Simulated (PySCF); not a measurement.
Isomers of C5H12Si, one conformer each. The calculation used core-valence-separated Tamm–Dancoff BHandHLYP/aug-pcX-1 (pcseg-1 on H, def2-SVPD on Si) in PySCF, non-relativistic, gas phase, PBE0-D3(BJ)/def2-SVP geometry. BHandHLYP without relativity tends to put these K edges a few eV too low, so spacings mean more than positions.

P. `C=CCCC[SiH3]`
Q. `C[C@H]1C[Si@@H](C)C1`

Main lines, eV (oscillator strength):
1. C K: 285.0 (0.019), 285.2 (0.010), 285.5 (0.047), 285.6 (0.046), 285.8 (0.027)
2. C K: 282.6 (0.055), 282.7 (0.067), 285.3 (0.011), 285.6 (0.010), 285.6 (0.009)
Listed: the first five lines at most of each edge with a tenth or more of its strongest line's intensity; roots within 0.03 eV on the same or equivalent atoms are summed. Only the lowest roots were sought, and the top ones are left out.

Question: Which spectrum belongs to which isomer?

Answer: 1 = Q, 2 = P.
- P: first C line listed at 282.6 eV, hole on the terminal =CH2 carbon (1s→π*).
- Q: first C line listed at 285.0 eV, hole on the sp3 carbon bound to silicon.

Question: What are the ground-state energies of the isomers at BHandHLYP/aug-pcX-1 (pcseg-1 on H, def2-SVPD on Si), relative to the lowest?

Answer: P 57.0, Q 0.0 kJ/mol (electronic energies on these geometries, no dispersion or zero-point terms).

Run times: of two timed runs behind this (inputs of 18 atoms), the shorter took 23 s of wall time and the longer 25 s, on one thread of Arm Neoverse V1 or Intel Xeon Platinum 8488C. The hosts were shared with other jobs.
